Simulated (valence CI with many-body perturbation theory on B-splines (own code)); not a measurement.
## Isoelectronic trend, 32 electrons, Ge to Fl82+

Method: valence CI with perturbative core correlation (CI+MBPT): four valence electrons over a frozen Dirac-Fock core [Ar] 3d10, radial functions for each j: 11 s, 11 p, 9 d, 7 f, 5 g, 2 h, 1 i, with the one-electron correlation potential Σ1, the two-electron term Σ2, the three-electron term Σ3, Breit, model QED; selected CI, second order for the rest, scaled by the run's own slope (own B-spline code, finite nucleus). Basis and details of the method differ along the sequence, and some ions are missing.

Excitation energies in eV above the lowest level of each ion. Labels name the leading LS component, so a column can jump where levels mix; a blank means that no level of the computed list carries the label, and where several do, the lowest of them is shown. The ionisation energies from NIST are mostly theoretical or semi-empirical. By estimate, excited configurations hold to about 0.1 % in light ions and 0.5 % in heavy ones, terms of the ground configuration to 0.5 to 2 %, and small fine-structure intervals to 10 cm⁻¹ or more; near the neutral end and where shells cross, configurations can be misplaced by 0.1 to 0.6 eV.

```tsv
Ion	Lowest level	IE (eV)	IE, NIST (eV)	4s²4p² ³P_1	4s²4p² ¹D_2	4s4p³ ³D°_1	4s²4p4d ³F°_2	4s²4p4d ³D°_1	4s4p³ ³D°_2	4s4p³ ³D°_3
Ge	4s²4p² ³P_0	7.8802	7.89944	0.06984	0.8812		6.184	6.045		
Rb5+	4s²4p² ³P_0	83.715	82.9 ± 2	0.6363	2.946	18.39	27.55	31.72	18.41	18.63
Tc11+	4s²4p² ³P_0	240.02	239 ± 2.5	2.668	7.913	33.80	51.38	57.11	33.99	35.06
Cd16+	4s²4p² ³P_0	421.63	421 ± 3	6.277	15.93	49.14	72.57	80.03	50.36	52.74
I21+	4s²4p² ³P_0	650.03	649 ± 4	12.46	14.82	67.54	96.88	105.6	71.88	75.77
Ce26+	4s²4p² ³P_0	926.07	924 ± 4	22.15	24.99	89.84	123.8	134.1	100.7	106.0
Eu31+	4s²4p² ³P_0	1251	1249 ± 4	36.47	39.78	117.1	149.6	168.6	139.2	145.7
Er36+	4s²4p² ³P_0	1626.6	1625 ± 5	56.81	60.56	150.9	188.5	203.2	211.6	197.1
Ta41+	4s²4p² ³P_0	2054.8	2053 ± 4	84.85	89.05	192.8	234.4	252.1		273.0
Pt46+	4s²4p² ³P_0	2538.4	2536 ± 4	122.7	127.3	245.1	290.0	309.9	350.8	358.9
Bi51+	4s²4p² ³P_0	3080.3	3078 ± 4	172.9	178.0	310.4	358.1	380.2	462.4	472.5
Ac57+	4s²4p² ³P_0	3813.2	3811 ± 6	254.2	259.7	410.8	461.1	486.0	640.6	652.4
Cf66+	4s²4p² ³P_0	5100.4	5100 ± 40	435.2	441.3	622.3	675.6	704.6	1029	1043
Lr71+	4s²4p² ³P_0	5925.8	5920 ± 60	578.0	584.4	782.7	837.4	868.9	1330	1345
Hs76+	4s²4p² ³P_0	6842.3	6840 ± 110	762.1	768.8		1041	1075	1714	1731
Fl82+	4s²4p² ³P_0	8081.8		1056	1063		1359	1395	2316	2334
```

Problem. Does the computed ground configuration or its J change in this range?

Solution. No, it stays 4s²4p² with J = 0; its leading component is 94 % ³P at the start and 67 % ³P at the end, where the leading jj configuration holds 100 %.

Shares of the ionisation energy in eV, for some of the ions:

```tsv
Ion	Σ1	Σ2	Σ3	Breit	QED
Ge	0.268	-0.145	0.000335	-0.00203	0.00197
Tc11+	1.09	-0.128	-0.0619	-0.143	0.0118
I21+	1.41	-0.0260	-0.101	-0.523	0.0251
Eu31+	1.64	0.0870	-0.128	-1.26	0.0303
Ta41+	1.83	0.213	-0.148	-2.50	0.00280
Bi51+	2.02	0.363	-0.167	-4.46	-0.103
Cf66+	2.35	0.670	-0.193	-9.41	-0.592
Hs76+	2.62	0.976	-0.212	-14.8	-1.32
```

Time and hardware: 16 timed runs behind this took 3 to 12 min of wall time each (median 4 min), on one thread of various AMD EPYC, Arm Neoverse and Intel Xeon processors. The hosts were shared, so the times are rough.
